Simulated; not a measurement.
Coulomb parameter of the 4f shell of the cerium ion Ce2+ in the model configuration [Xe] 4f1 6s1, as a second difference U = [E(n + 0.5) + E(n - 0.5) - 2 E(n)] / (0.5)^2 with all orbitals relaxed. "Bare": the charge of the atom changes with n. "Screened": the 6s shell takes up the change at fixed total charge, which measures U(4f,4f) + U(6s,6s) - 2 U(4f,6s). Method: scalar-relativistic Kohn-Sham, PBEsol, spin-unpolarised, spherical densities, point nucleus; computed with a radial shooting solver on a logarithmic mesh with Libxc functionals. Estimate both.

Answer. U(bare) = 16.232 eV, U(screened by 6s) = 6.670 eV, against the Slater integral F0(4f,4f) = 23.644 eV with frozen orbitals.

Time and hardware: 5 timed runs behind this needed 0.11 to 0.15 s of wall time each (median 0.12 s), on one thread (processor not recorded).
